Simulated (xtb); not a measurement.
xtb input:

```bash
xtb mol.xyz --gfn 2 --sp --chrg 1 --uhf 0
```
mol.xyz:
```
4

Te    -0.06610648     0.11224322     0.29641934
F     -1.18677056    -1.05984151    -0.54447816
F      0.10753390     1.24286059    -1.12777608
F      1.46118522    -0.83153545    -0.04039083
```

### Question
Predict the final energy.

### Answer
-16.74572 Eh (GFN2-xTB).

It need not be the lowest isomer of its formula.
